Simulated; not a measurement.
Reaction (substitution at a C–C bond): `CCCC(O)CO` + `[OH][AlH2]` → `CC[O][AlH2]` + `CC(O)CO`

Gas-phase electronic energies from the program, PBE0-D4/def2-TZVP geometries. CBS: MP2 limit from def2 TZ/QZ plus the TZ coupled-cluster correction, frozen cores. This one scheme is used for every species. Functionals use def2-TZVPP. One conformer a species, not always the lowest.

```csv
level,ΔE (kcal/mol)
BHLYP,6.8
HF/def2-TZVPP,5.5
CCSD/def2-TZVPP,9.7
HF/def2-QZVPP,5.3
```

What does CCSD(T)/CBS give? (An estimate is asked.)

The calculation gave: +10.5 kcal/mol. The listed levels differ from it by -3.7, -5.0, -0.8, -5.2 kcal/mol.

Largest T1 diagnostic among the species: 0.012.

From BLYP to BHLYP (50 % exact exchange), in def2-TZVPP and without D4, ΔE moves by +1.1 kcal/mol. In def2-TZVPP, CCSD(T) changes the Hartree–Fock value by +4.7 kcal/mol (the triples alone add +0.5 kcal/mol) and MP2 changes it by +6.1 kcal/mol.

CCSD(T)/CBS has its own doubt, a few kJ/mol and more with outer-core shells, so smaller differences from it don't rank the levels.

Wall times of runs on species here: PBE0-D4/def2-TZVP vibrational analysis (3 runs), 22 s to 3.3 min each. They ran on 2 to 4 threads of Arm Neoverse V2 (where recorded). Some shared hosts; development build.
